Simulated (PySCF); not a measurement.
C6H13O, SMILES C[C](C)CC(C)O, multiplicity 2. Coordinates come from a B3LYP-D3(BJ)/def2-SVP optimisation. The isomer is the one that the SMILES or the coordinates give; other isomers of the formula were not compared. The values are those of a single conformer.

Problem. Give the equilibrium geometry at B3LYP-D3(BJ)/def2-SVP (PySCF confirms it by a frequency run) as a Z-matrix. (Estimate from the structure and the level; the computed values follow.)

Solution. One answer among several that fit: 
```
C
C 1 1.4945
H 2 1.1028 1 112.08
H 2 1.1035 3 108.08 1 -123.72
H 2 1.1131 3 106.29 4 -113.57
C 1 1.4945 2 119.67 3 -159.97
H 6 1.0998 1 110.87 2 156.57
H 6 1.1031 7 108.91 1 123.49
H 6 1.1128 7 106.93 8 114.67
C 1 1.5014 2 119.83 3 33.70
H 10 1.1032 1 110.22 2 8.76
H 10 1.1070 11 106.75 1 -119.94
C 10 1.5416 11 107.28 12 -113.59
H 13 1.1108 10 107.01 11 51.01
O 13 1.4217 14 109.52 10 -116.13
H 15 0.9656 13 108.26 14 -70.08
C 13 1.5256 14 108.57 15 -121.69
H 17 1.1010 13 110.26 14 -179.29
H 17 1.1017 18 108.47 13 -121.96
H 17 1.1035 18 108.45 19 -116.45
```
Charge 0, spin multiplicity 2.
